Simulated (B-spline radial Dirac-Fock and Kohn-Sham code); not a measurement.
## Compton profile of U⁵⁴⁺

System: uranium as U⁵⁴⁺, [Kr] 4d2.

Calculated with a radial atomic solver, using the impulse approximation on Dirac-Fock densities. pz is in atomic units of momentum; subshell profiles are per electron, for a selection of subshells; open shells are spread over both j values by their weights.

```
 pz   J total   J 3p3/2   J 3d5/2   J 4d5/2
  0     1.416    0.0369    0.0245    0.0498
0.5     1.413    0.0369    0.0245    0.0498
0.6     1.412    0.0369    0.0245    0.0498
0.8     1.408    0.0369    0.0245    0.0498
  1     1.403    0.0369    0.0245    0.0498
1.2     1.397    0.0368    0.0245    0.0498
1.4     1.390    0.0368    0.0245    0.0498
1.6     1.382    0.0368    0.0245    0.0498
1.8     1.373    0.0368    0.0245    0.0498
  2     1.362    0.0368    0.0245    0.0498
2.5     1.332    0.0367    0.0245    0.0497
  3     1.295    0.0366    0.0245    0.0496
  4     1.203    0.0361    0.0245    0.0486
  5     1.096    0.0353    0.0245    0.0464
  7    0.8794    0.0320    0.0242    0.0368
 10    0.6460    0.0237    0.0229    0.0170
 15    0.4236   0.00964    0.0176   0.00359
 20    0.2679   0.00311    0.0109   0.00308
 30    0.1158   0.00168   0.00296   0.00134
 40   0.05809   0.00130  0.000722  0.000354
 60   0.01962  0.000364  5.45e-05  2.66e-05
100  0.004650  2.68e-05  1.06e-06    < 1e-6
```

J(0) = 1.416. The 4p3/2 subshell gives the largest part, 19 %.

Mean momentum ⟨p⟩ by subshell (a.u.): 1s1/2 111, 2s1/2 39.6, 2p1/2 51.4, 2p3/2 41.4, 3s1/2 20.0, 3p1/2 23.7, 3p3/2 20.9, 3d3/2 24.9, 3d5/2 24.0, 4s1/2 12.1, 4p1/2 13.6, 4p3/2 12.5, 4d3/2 14.2, 4d5/2 13.9.
